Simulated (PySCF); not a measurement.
PySCF input file for SiBr2F, SMILES F[Si](Br)Br, multiplicity 2, PBE/def2-TZVPD. Geometry optimised at B3LYP-D3(BJ)/def2-SVP.

```python
import numpy as np
from pyscf import gto, scf, dft, lo
from pyscf.data import radii
from pyscf.prop.polarizability import uks as pol

mol = gto.M(
    atom='''
    Si    0.49893823    0.72223648   -0.00000000
    Br   -0.05476691   -0.41520810   -1.84745364
    Br   -0.05476691   -0.41520810    1.84745364
    F    -0.35016126    2.10591739   -0.00000000
    ''',
    basis='def2-TZVPD',
    charge=0,
    spin=1,
    max_memory=1600,
    verbose=4,
)
mf = dft.UKS(mol, xc='pbe').density_fit(auxbasis='def2-universal-jkfit')
mf.grids.level = 3
mf.conv_tol = 1e-10
mf.max_cycle = 100
mf.kernel()
fine, coarse = mf.grids, dft.Grids(mol).set(level=1).build(with_non0tab=True)
for _ in range(3):  # follow internal instabilities
    mf.grids = coarse
    mo, _, stable, _ = mf.stability(return_status=True, nroots=4)
    mf.grids = fine
    if stable:
        break
    mf.kernel(mf.make_rdm1(mo, mf.mo_occ))
mf.analyze()

# [left out here: the lines that compute and print the populations, bond orders and multipoles]
```

Output:

```
[...]
spin_pop of  2 Br 4dz^2     0.00001
spin_pop of  2 Br 4dxz     -0.00038
spin_pop of  2 Br 4dx2-y2    0.00004
spin_pop of  2 Br 5dxy      0.00000
spin_pop of  2 Br 5dyz      0.00001
spin_pop of  2 Br 5dz^2    -0.00002
spin_pop of  2 Br 5dxz      0.00008
spin_pop of  2 Br 5dx2-y2    0.00001
spin_pop of  2 Br 6dxy     -0.00000
spin_pop of  2 Br 6dyz      0.00006
spin_pop of  2 Br 6dz^2     0.00000
spin_pop of  2 Br 6dxz     -0.00000
spin_pop of  2 Br 6dx2-y2    0.00001
spin_pop of  2 Br 7dxy      0.00000
spin_pop of  2 Br 7dyz      0.00001
spin_pop of  2 Br 7dz^2    -0.00000
spin_pop of  2 Br 7dxz      0.00000
spin_pop of  2 Br 7dx2-y2    0.00000
spin_pop of  2 Br 4f-3      0.00001
spin_pop of  2 Br 4f-2      0.00004
spin_pop of  2 Br 4f-1      0.00004
spin_pop of  2 Br 4f+0      0.00002
spin_pop of  2 Br 4f+1      0.00003
spin_pop of  2 Br 4f+2      0.00004
spin_pop of  2 Br 4f+3      0.00001
spin_pop of  3 F 1s       -0.00000
spin_pop of  3 F 2s        0.00190
spin_pop of  3 F 3s        0.00012
spin_pop of  3 F 4s        0.00029
spin_pop of  3 F 5s        0.00044
spin_pop of  3 F 6s        0.00025
spin_pop of  3 F 2px       0.04695
spin_pop of  3 F 2py       0.00209
spin_pop of  3 F 2pz      -0.00124
spin_pop of  3 F 3px       0.00168
spin_pop of  3 F 3py       0.00011
spin_pop of  3 F 3pz       0.00002
spin_pop of  3 F 4px      -0.00002
spin_pop of  3 F 4py       0.00015
spin_pop of  3 F 4pz      -0.00001
spin_pop of  3 F 5px       0.00014
spin_pop of  3 F 5py       0.00000
spin_pop of  3 F 5pz      -0.00001
spin_pop of  3 F 3dxy      0.00015
spin_pop of  3 F 3dyz     -0.00001
spin_pop of  3 F 3dz^2     0.00000
spin_pop of  3 F 3dxz      0.00001
spin_pop of  3 F 3dx2-y2   -0.00002
spin_pop of  3 F 4dxy      0.00021
spin_pop of  3 F 4dyz     -0.00000
spin_pop of  3 F 4dz^2     0.00001
spin_pop of  3 F 4dxz     -0.00000
spin_pop of  3 F 4dx2-y2   -0.00002
spin_pop of  3 F 5dxy      0.00008
spin_pop of  3 F 5dyz      0.00000
spin_pop of  3 F 5dz^2     0.00007
spin_pop of  3 F 5dxz     -0.00000
spin_pop of  3 F 5dx2-y2   -0.00001
spin_pop of  3 F 4f-3      0.00000
spin_pop of  3 F 4f-2      0.00000
spin_pop of  3 F 4f-1      0.00000
spin_pop of  3 F 4f+0      0.00000
spin_pop of  3 F 4f+1      0.00000
spin_pop of  3 F 4f+2     -0.00000
spin_pop of  3 F 4f+3      0.00001
 ** Mulliken Spin Density (per atom)  **
spin density of  0 Si =      0.69147
spin density of  1 Br =      0.12759
spin density of  2 Br =      0.12759
spin density of  3 F =      0.05335
 ** Mulliken pop alpha/beta on meta-lowdin orthogonal AOs **
 ** Mulliken pop       alpha | beta **
pop of  0 Si 1s        0.99999 | 0.99999
pop of  0 Si 2s        0.99979 | 0.99979
pop of  0 Si 3s        0.77904 | 0.47178
pop of  0 Si 4s        0.00670 | 0.00318
pop of  0 Si 5s        0.00033 | 0.00035
pop of  0 Si 6s        0.00014 | 0.00013
pop of  0 Si 2px       0.99991 | 0.99990
pop of  0 Si 2py       0.99990 | 0.99991
pop of  0 Si 2pz       0.99990 | 0.99990
pop of  0 Si 3px       0.52936 | 0.18708
pop of  0 Si 3py       0.26035 | 0.23401
pop of  0 Si 3pz       0.29767 | 0.29277
pop of  0 Si 4px       0.00224 | 0.00177
pop of  0 Si 4py       0.00489 | 0.00490
pop of  0 Si 4pz       0.00642 | 0.00633
pop of  0 Si 5px       0.00031 | 0.00029
pop of  0 Si 5py       0.00113 | 0.00112
pop of  0 Si 5pz       0.00016 | 0.00016
pop of  0 Si 6px       0.00005 | 0.00003
pop of  0 Si 6py       0.00006 | 0.00007
pop of  0 Si 6pz       0.00001 | 0.00002
pop of  0 Si 3dxy      0.00617 | 0.00568
pop of  0 Si 3dyz      0.00771 | 0.00798
pop of  0 Si 3dz^2     0.00742 | 0.00673
pop of  0 Si 3dxz      0.00590 | 0.00600
pop of  0 Si 3dx2-y2    0.01235 | 0.00617
pop of  0 Si 4dxy      0.00066 | 0.00069
pop of  0 Si 4dyz      0.00155 | 0.00156
pop of  0 Si 4dz^2     0.00098 | 0.00105
pop of  0 Si 4dxz      0.00038 | 0.00040
pop of  0 Si 4dx2-y2    0.00063 | 0.00065
pop of  0 Si 5dxy      0.00048 | 0.00044
pop of  0 Si 5dyz      0.00027 | 0.00027
pop of  0 Si 5dz^2     0.00038 | 0.00031
pop of  0 Si 5dxz      0.00005 | 0.00005
pop of  0 Si 5dx2-y2    0.00020 | 0.00010
pop of  0 Si 4f-3      0.00046 | 0.00061
pop of  0 Si 4f-2      0.00031 | 0.00036
pop of  0 Si 4f-1      0.00077 | 0.00080
pop of  0 Si 4f+0      0.00060 | 0.00071
pop of  0 Si 4f+1      0.00022 | 0.00025
pop of  0 Si 4f+2      0.00034 | 0.00042
pop of  0 Si 4f+3      0.00028 | 0.00030
pop of  1 Br 1s        0.99999 | 0.99999
pop of  1 Br 2s        0.99961 | 0.99961
pop of  1 Br 3s        0.99927 | 0.99930
pop of  1 Br 4s        0.95918 | 0.95895
pop of  1 Br 5s        0.00171 | 0.00114
pop of  1 Br 6s        0.00134 | 0.00087
pop of  1 Br 7s        0.00062 | 0.00034
pop of  1 Br 2px       0.99999 | 0.99999
pop of  1 Br 2py       0.99999 | 0.99999
pop of  1 Br 2pz       0.99999 | 0.99999
pop of  1 Br 3px       0.99987 | 0.99986
pop of  1 Br 3py       0.99986 | 0.99985
pop of  1 Br 3pz       0.99984 | 0.99983
pop of  1 Br 4px       0.95944 | 0.89036
pop of  1 Br 4py       0.90801 | 0.88135
pop of  1 Br 4pz       0.81040 | 0.78103
pop of  1 Br 5px       0.00139 | 0.00046
pop of  1 Br 5py       0.00096 | 0.00092
pop of  1 Br 5pz       0.00147 | 0.00146
pop of  1 Br 6px       0.00017 | 0.00017
pop of  1 Br 6py       0.00025 | 0.00021
pop of  1 Br 6pz       0.00036 | 0.00023
pop of  1 Br 7px       0.00010 | 0.00007
pop of  1 Br 7py       0.00012 | 0.00011
pop of  1 Br 7pz       0.00022 | 0.00020
pop of  1 Br 3dxy      0.99994 | 0.99994
pop of  1 Br 3dyz      0.99993 | 0.99993
pop of  1 Br 3dz^2     0.99993 | 0.99993
pop of  1 Br 3dxz      0.99993 | 0.99994
pop of  1 Br 3dx2-y2    0.99994 | 0.99994
pop of  1 Br 4dxy      0.00068 | 0.00081
pop of  1 Br 4dyz      0.00289 | 0.00307
pop of  1 Br 4dz^2     0.00236 | 0.00235
pop of  1 Br 4dxz      0.00135 | 0.00173
pop of  1 Br 4dx2-y2    0.00067 | 0.00062
pop of  1 Br 5dxy      0.00010 | 0.00010
pop of  1 Br 5dyz      0.00019 | 0.00018
pop of  1 Br 5dz^2     0.00029 | 0.00031
pop of  1 Br 5dxz      0.00019 | 0.00011
pop of  1 Br 5dx2-y2    0.00014 | 0.00013
pop of  1 Br 6dxy      0.00006 | 0.00007
pop of  1 Br 6dyz      0.00016 | 0.00011
pop of  1 Br 6dz^2     0.00012 | 0.00012
pop of  1 Br 6dxz      0.00008 | 0.00008
pop of  1 Br 6dx2-y2    0.00008 | 0.00007
pop of  1 Br 7dxy      0.00004 | 0.00004
pop of  1 Br 7dyz      0.00006 | 0.00005
pop of  1 Br 7dz^2     0.00007 | 0.00007
pop of  1 Br 7dxz      0.00007 | 0.00007
pop of  1 Br 7dx2-y2    0.00005 | 0.00004
pop of  1 Br 4f-3      0.00004 | 0.00003
pop of  1 Br 4f-2      0.00022 | 0.00018
pop of  1 Br 4f-1      0.00043 | 0.00038
pop of  1 Br 4f+0      0.00021 | 0.00020
pop of  1 Br 4f+1      0.00018 | 0.00015
pop of  1 Br 4f+2      0.00019 | 0.00015
pop of  1 Br 4f+3      0.00004 | 0.00003
pop of  2 Br 1s        0.99999 | 0.99999
pop of  2 Br 2s        0.99961 | 0.99961
pop of  2 Br 3s        0.99927 | 0.99930
pop of  2 Br 4s        0.95918 | 0.95895
pop of  2 Br 5s        0.00171 | 0.00114
pop of  2 Br 6s        0.00134 | 0.00087
pop of  2 Br 7s        0.00062 | 0.00034
pop of  2 Br 2px       0.99999 | 0.99999
pop of  2 Br 2py       0.99999 | 0.99999
pop of  2 Br 2pz       0.99999 | 0.99999
pop of  2 Br 3px       0.99987 | 0.99986
pop of  2 Br 3py       0.99986 | 0.99985
pop of  2 Br 3pz       0.99984 | 0.99983
pop of  2 Br 4px       0.95944 | 0.89036
pop of  2 Br 4py       0.90801 | 0.88135
pop of  2 Br 4pz       0.81040 | 0.78103
pop of  2 Br 5px       0.00139 | 0.00046
pop of  2 Br 5py       0.00096 | 0.00092
pop of  2 Br 5pz       0.00147 | 0.00146
pop of  2 Br 6px       0.00017 | 0.00017
pop of  2 Br 6py       0.00025 | 0.00021
pop of  2 Br 6pz       0.00036 | 0.00023
pop of  2 Br 7px       0.00010 | 0.00007
pop of  2 Br 7py       0.00012 | 0.00011
pop of  2 Br 7pz       0.00022 | 0.00020
pop of  2 Br 3dxy      0.99994 | 0.99994
pop of  2 Br 3dyz      0.99993 | 0.99993
pop of  2 Br 3dz^2     0.99993 | 0.99993
pop of  2 Br 3dxz      0.99993 | 0.99994
pop of  2 Br 3dx2-y2    0.99994 | 0.99994
pop of  2 Br 4dxy      0.00068 | 0.00081
pop of  2 Br 4dyz      0.00289 | 0.00307
pop of  2 Br 4dz^2     0.00236 | 0.00235
pop of  2 Br 4dxz      0.00135 | 0.00173
pop of  2 Br 4dx2-y2    0.00067 | 0.00062
pop of  2 Br 5dxy      0.00010 | 0.00010
pop of  2 Br 5dyz      0.00019 | 0.00018
pop of  2 Br 5dz^2     0.00029 | 0.00031
pop of  2 Br 5dxz      0.00019 | 0.00011
pop of  2 Br 5dx2-y2    0.00014 | 0.00013
pop of  2 Br 6dxy      0.00006 | 0.00007
pop of  2 Br 6dyz      0.00016 | 0.00011
pop of  2 Br 6dz^2     0.00012 | 0.00012
pop of  2 Br 6dxz      0.00008 | 0.00008
pop of  2 Br 6dx2-y2    0.00008 | 0.00007
pop of  2 Br 7dxy      0.00004 | 0.00004
pop of  2 Br 7dyz      0.00006 | 0.00005
pop of  2 Br 7dz^2     0.00007 | 0.00007
pop of  2 Br 7dxz      0.00007 | 0.00007
pop of  2 Br 7dx2-y2    0.00005 | 0.00004
pop of  2 Br 4f-3      0.00004 | 0.00003
pop of  2 Br 4f-2      0.00022 | 0.00018
pop of  2 Br 4f-1      0.00043 | 0.00038
pop of  2 Br 4f+0      0.00021 | 0.00020
pop of  2 Br 4f+1      0.00018 | 0.00015
pop of  2 Br 4f+2      0.00019 | 0.00015
pop of  2 Br 4f+3      0.00004 | 0.00003
pop of  3 F 1s        0.99998 | 0.99998
pop of  3 F 2s        0.92884 | 0.92694
pop of  3 F 3s        0.00147 | 0.00135
pop of  3 F 4s        0.00071 | 0.00042
pop of  3 F 5s        0.00072 | 0.00027
pop of  3 F 6s        0.00037 | 0.00012
pop of  3 F 2px       0.95097 | 0.90402
pop of  3 F 2py       0.90055 | 0.89846
pop of  3 F 2pz       0.95475 | 0.95599
pop of  3 F 3px       0.00227 | 0.00059
pop of  3 F 3py       0.00074 | 0.00062
pop of  3 F 3pz       0.00182 | 0.00180
pop of  3 F 4px       0.00043 | 0.00045
pop of  3 F 4py       0.00057 | 0.00042
pop of  3 F 4pz       0.00039 | 0.00040
pop of  3 F 5px       0.00055 | 0.00041
pop of  3 F 5py       0.00027 | 0.00027
pop of  3 F 5pz       0.00044 | 0.00046
pop of  3 F 3dxy      0.00185 | 0.00170
pop of  3 F 3dyz      0.00086 | 0.00087
pop of  3 F 3dz^2     0.00065 | 0.00065
pop of  3 F 3dxz      0.00034 | 0.00033
pop of  3 F 3dx2-y2    0.00133 | 0.00134
pop of  3 F 4dxy      0.00079 | 0.00058
pop of  3 F 4dyz      0.00037 | 0.00037
pop of  3 F 4dz^2     0.00024 | 0.00024
pop of  3 F 4dxz      0.00016 | 0.00016
pop of  3 F 4dx2-y2    0.00049 | 0.00051
pop of  3 F 5dxy      0.00030 | 0.00021
pop of  3 F 5dyz      0.00012 | 0.00011
pop of  3 F 5dz^2     0.00019 | 0.00012
pop of  3 F 5dxz      0.00007 | 0.00007
pop of  3 F 5dx2-y2    0.00012 | 0.00013
pop of  3 F 4f-3      0.00003 | 0.00003
pop of  3 F 4f-2      0.00002 | 0.00002
pop of  3 F 4f-1      0.00003 | 0.00002
pop of  3 F 4f+0      0.00001 | 0.00001
pop of  3 F 4f+1      0.00001 | 0.00001
pop of  3 F 4f+2      0.00001 | 0.00001
pop of  3 F 4f+3      0.00006 | 0.00005
In total            47.00000 | 46.00000
 [note: PySCF takes these on meta-Lowdin orbitals]
 ** Mulliken atomic charges   ( Nelec_alpha | Nelec_beta ) **
charge of  0Si =      0.81852  (     6.93648      6.24500 )
charge of  1Br =     -0.18207  (    17.65483     17.52724 )
charge of  2Br =     -0.18207  (    17.65483     17.52724 )
charge of  3F =     -0.45438  (     4.75387      4.70051 )
Dipole moment(X, Y, Z, Debye):  0.70202, -0.36634, -0.00000
Mulliken charges [ 0.4852 -0.15   -0.15   -0.1851] spin [0.6969 0.1324 0.1324 0.0384]
lowdin charges [-0.2356  0.2609  0.2609 -0.2862] spin [0.5554 0.1687 0.1687 0.1073]
meta_lowdin charges [ 0.8185 -0.1821 -0.1821 -0.4544] spin [0.6915 0.1276 0.1276 0.0534]
bond order Si1-Br2: Mayer 1.125, Wiberg (Lowdin) 2.074
bond order Si1-Br3: Mayer 1.125, Wiberg (Lowdin) 2.074
bond order Br2-Br3: Mayer 0.077, Wiberg (Lowdin) 0.358
bond order Si1-F4: Mayer 1.084, Wiberg (Lowdin) 2.005
bond order Br2-F4: Mayer 0.028, Wiberg (Lowdin) 0.282
bond order Br3-F4: Mayer 0.028, Wiberg (Lowdin) 0.282
 [note: plain Lowdin populations are unreliable in a large, diffuse basis; the negative Si charge and the Wiberg orders near 2 for these single bonds are artefacts of that]
dipole / D [ 0.702  -0.3663 -0.    ] traceless quadrupole (Buckingham) / D A [[ 1.035   2.6178  0.    ]
 [ 2.6178 -2.3886  0.    ]
 [ 0.      0.      1.3536]]
ESP charges [ 0.2044 -0.0375 -0.0375 -0.1293]
Isotropic polarizability 76.2238166194
Polarizability anisotropy 36.5522124931
 [note: in bohr^3; PySCF takes this anisotropy from the diagonal elements only, so it leaves out the xy element (4.58) and is below the rotationally invariant value]
```

The run converged.
